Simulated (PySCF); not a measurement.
## Unknown compound

Molecular formula: C5H10O2Si. Simulated spectra:

$^{1}$H NMR (400 MHz, computed): δ 6.69 (m, 1H), 5.10 (t, 2H), 4.46 (m, 1H), 4.40 (m, 1H), 2.68 (t, 2H), 2.12 (s, 3H).

$^{13}$C{$^{1}$H} NMR (computed): δ 206.7 (C), 156.4 (CH), 95.2 (CH2), 36.8 (CH2), 34.3 (CH3).

- geometry: GFN2-xTB
- GIAO PBE0/pcSseg-1 shieldings
- run in PySCF 2.14
- gas phase, fast rotation and ring inversion assumed for equivalent nuclei, relativity neglected, single conformer

Chemical shifts δ = σref − σ; $^{1}$H (σref 31.72) and $^{13}$C (σref 186.93) against TMS, all at this level.

Question: Which of these isomers gave the spectra?
A. C[SiH](C)/C=C/C(=O)O
B. C=CO[SiH2]CC(C)=O
C. C=C1O[SiH2]CC[C@H]1O
D. C=CCCC(=O)O[SiH3]
E. C=C[C@@H]1CC[Si]1(O)O
F. C=C[C@]1(O)C[Si@@H](O)C1

Answer: B. 

- Rings plus π bonds: 2 (no ring in the answer).
- 5 carbon signals for 5 carbons: no two carbons are equivalent.
- Carbon types of the structure: 1 × C, 1 × CH, 2 × CH2, 1 × CH3, leaving 2 H on heteroatoms.
- δC 206.7: ketone carbonyl carbon; the double bond to the heteroatom, with no lone-pair donor beside it, deshields it most.
- δC 156.4: alkene carbon bearing oxygen; an sp2 carbon further deshielded by the attached heteroatom.
- δC 95.2: β carbon of an enol-ether or enamine type C=C; the O or N lone pair pushes π density onto this β carbon and shields it.
- δH 6.69: hydrogen on an alkene carbon bearing oxygen; a vinylic proton, deshielded by the sp2 carbon and the C=C anisotropy.
- δH 4.46, 4.40: hydrogen on a β carbon of an enol-ether or enamine type C=C; lone-pair donation from O or N shields it, upfield of ordinary alkene protons.

The others: C=C[C@]1(O)C[Si@@H](O)C1 would give 4 carbon signals, not 5; C=C[C@@H]1CC[Si]1(O)O would give 8 signals for carbon-bound and other non-exchanging H, not 6; C=C1O[SiH2]CC[C@H]1O would give 9 signals for carbon-bound and other non-exchanging H, not 6; C[SiH](C)/C=C/C(=O)O would give 4 carbon signals, not 5; C=CCCC(=O)O[SiH3] has carbons computed at 179.9, 147.7, 122.8, 40.4, 38.2, with a different DEPT pattern.

Shifts are as computed. Against solution values, carbons near 30 ppm lie about +3 ppm off and those near 130 ppm about +5 ppm. Of 1211 compounds with measured shifts, 218 miss one by over three times the rms of a fit or turn the order of signals round; such compounds aren't used in these exercises. No couplings were computed; multiplicities are counted from neighbouring protons, with m where these are inequivalent, close in shift, in a saturated or five-membered ring or joined by F or P, and br s for small geminal =CH2 splittings.

Cost: 6 timed runs behind this (PBE0/pcSseg-1 NMR shielding; inputs of 18 atoms) took 41 s to 2 min of wall time each (median 63 s), on one thread of various Arm Neoverse and Intel Xeon processors. The hosts were shared with other jobs, which can slow a run.
